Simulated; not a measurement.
Values are calculated unless marked as measured or tabulated.
The francium ion Fr78+, 9 electrons, occupied as [He] 2s2 2p5 (the NIST ground configuration).

Level of theory: non-relativistic Kohn-Sham, PBE, spin-polarised, spherical densities, point nucleus; open shells are filled with parallel spins first (spin-orbit coupling, left out, can overturn this in heavy ions); relativity is left out, which matters for an element this heavy (a radial shooting solver on a logarithmic mesh with Libxc functionals).

Energy parts (eV):
total: -369567.93
kinetic: 369557.65
electron-nucleus: -755430.42
Hartree: 19897.44
exchange-correlation: -3592.60

Orbitals (lengths in bohr, moments of r in powers of bohr; <r^-3> diverges for s and p1/2; r(90%) holds 90 % of the orbital's charge):
orbital  occ.  eigenvalue (eV)  <r^-3>      <r>  r(90%)
1s up       1        -97319.19       -  0.01737  0.0309
1s down     1        -97302.37       -  0.01737  0.0308
2s up       1        -22584.14       -  0.07146   0.109
2s down     1        -22558.89       -  0.07150   0.109
2p up       3        -22203.78   24640  0.06017  0.0966
2p down     2        -22171.94   24610  0.06021  0.0966
3s up       0        -9725.198       -   0.1644   0.237
3s down     0        -9718.415       -   0.1645   0.237
3p up       0        -9592.402    6903   0.1540   0.227
3p down     0        -9584.386    6897   0.1541   0.227

The highest occupied level is 2p down at -22172 eV. The electron density at the nucleus is 4.629e+05 e/bohr^3. The spin density at the nucleus is -16.08 e/bohr^3 (1s -54.51, 2s 38.43). The density falls to 0.001 e/bohr^3 at r = 0.28 bohr. For comparison, the ionisation energy in NIST's Atomic Spectra Database is 22730 eV (theoretical). In exact Kohn-Sham theory the highest level is minus the ionisation energy, but local and semilocal functionals leave it too shallow, through self-interaction and a potential that decays too fast; potentials with the right tail come closer.

Cost: the run behind this needed 0.07 s on one thread (processor not recorded).
